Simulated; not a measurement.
Reactions of C2H6LiN (`[Li][N](C)C`).

Gas-phase electronic energies from the program, PBE0-D4/def2-TZVP geometries. CBS: MP2 limit from def2 TZ/QZ plus the TZ coupled-cluster correction, frozen cores. This one scheme is used for every species. Functionals use def2-TZVPP. def2 core potentials past Kr. For Ag, Ga, Li outer-core shells are correlated without core-valence functions, which leaves a few kJ/mol of doubt a bond. Scalar relativity is left out up to krypton. Each species was taken in one conformer, which may not be the lowest.

```
                                                           reaction  B2PLYP (kJ/mol)  PBE-D4 (kJ/mol)
               `[Li][N](C)C` + `O[Si]O` → `[Li][OH]` + `CN(C)[Si]O`              -49              -53
`[Li][N](C)C` + `[OH][GaH][SH]` → `[LiH]` + `C[N](C)[Ga]([OH])[SH]`               30               31
         `[Li][N](C)C` + benzene → `[Li][c]1ccccc1` + dimethylamine               71               73
               `[Li][N](C)C` + `[AgH]` → `[Li][Ag]` + dimethylamine             -127             -122
```

(1) Give the CCSD(T)/CBS values in the same order. (Best estimate.)

Largest T1 diagnostic: 0.028, for `[Li][Ag]`, so its coupled-cluster energy is less sure.

Answers

(1) The calculation gave: -55, 18, 65, -134 kJ/mol.

Wall times of runs on species here: PBE0-D4/def2-TZVP vibrational analysis (10 runs), 1.3 s to 2.6 min each. They ran on 2 to 4 threads of AMD EPYC 7R13 or Intel Xeon 6975P-C (where recorded). Some shared hosts; development build.
